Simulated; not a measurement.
Results of a calculation; reference values are marked as such.
Species: Cs III. Configuration: [Kr] 4d10 5s2 5p5. Level of theory: Dirac Kohn-Sham, PBE, spin-unpolarised, spherical densities, finite nucleus; open shells are shared between the two j in proportion to 2j + 1; Fermi nuclear charge, rms radius 4.8041 fm (a radial shooting solver on a logarithmic mesh with Libxc functionals).

Radial electron density D(r) = 4 pi r^2 rho(r):

```
   r/bohr * D(r) (the largest magnitude, 93.2, reaches the edge; | marks zero)
 0.001598 |  *
 0.002132 |    *
 0.002821 |      *
 0.003732 |          *
 0.004938 |               *
 0.006534 |                      *
 0.008645 |                             *
  0.01153 |                                    *
  0.01526 |                                         *
  0.02019 |                                          *
  0.02671 |                                       *
  0.03534 |                                     *
  0.04676 |                                        *
  0.06237 |                                                 *
  0.08252 |                                                      *
   0.1092 |                                               *
   0.1445 |                                       *
   0.1911 |                                           *
   0.2529 |                                             *
   0.3373 |                            *
   0.4463 |               *
   0.5905 |                 *
   0.7814 |               *
    1.034 |       *
    1.379 |   *
    1.824 |  *
    2.414 | *
    3.194 *
    4.226 *
    5.592 *
```

D(r) has 4 maxima, at r = 0.0183, 0.0806, 0.230, 0.650 bohr, and minima at 0.0356, 0.152, 0.476 bohr, inside which lie 2.02, 11.20, 28.94 electrons.

Cost: the calculation behind this took 0.14 s of wall time on one thread (processor not recorded).
